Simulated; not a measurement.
Task: Isoelectronic series with 6 electrons, all held in the configuration [He] 2s2 2p2, which need not be the ground one along the series. All-electron calculation, Dirac Kohn-Sham, PBE, spin-unpolarised, spherical densities, finite nucleus; open shells fill j = l - 1/2 first; Fermi nuclear charge, rms radius of each element as measured or else 0.836 A^(1/3) + 0.57 fm. Program: a radial shooting solver on a logarithmic mesh with Libxc functionals. Total energies (hartree) and orbital eigenvalues (hartree):

ion,E (hartree),2p1/2,2s1/2,1s1/2
Sg100+,-20410.5045,-1648.375,-1666.953,-6588.120
Mt103+,-21966.6738,-1782.245,-1800.726,-7080.312
Cn106+,-23636.5608,-1927.246,-1944.951,-7606.011
Mc109+,-25434.7633,-2085.075,-2100.983,-8169.110

Estimate the row of Og112+.

Result: E (hartree) -27377.6586; 2p1/2 -2257.859; 2s1/2 -2270.326; 1s1/2 -8773.741.

Run times: 5 timed runs behind this needed 0.02 s of wall time each, on one thread (processor not recorded).
